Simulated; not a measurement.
Input:

Input:
```yaml
crystal:
  periodic: [false, false, false]
  atoms:
    - {symbol: Hf, position_ang: [0.45853857, 0.10182127, -0.67763271]}
    - {symbol: H, position_ang: [-0.48227206, -0.11398357, 0.61817425]}
basis:
  gaussian:
    orbitals: def2-TZVP
hamiltonian:
  xc: b3lyp
  dispersion: d3bj
magnetization: {spin_polarized: true, initial_magnetization: 3}
relax: {f_tol: 0.002, max_steps: 150}
```

**Question.** Predict the final energy.

**Answer.** -48.46231 Eh (B3LYP-D3(BJ)/def2-TZVP). The basis has 46 functions.

The spin state was set by rule; other spins were not relaxed.
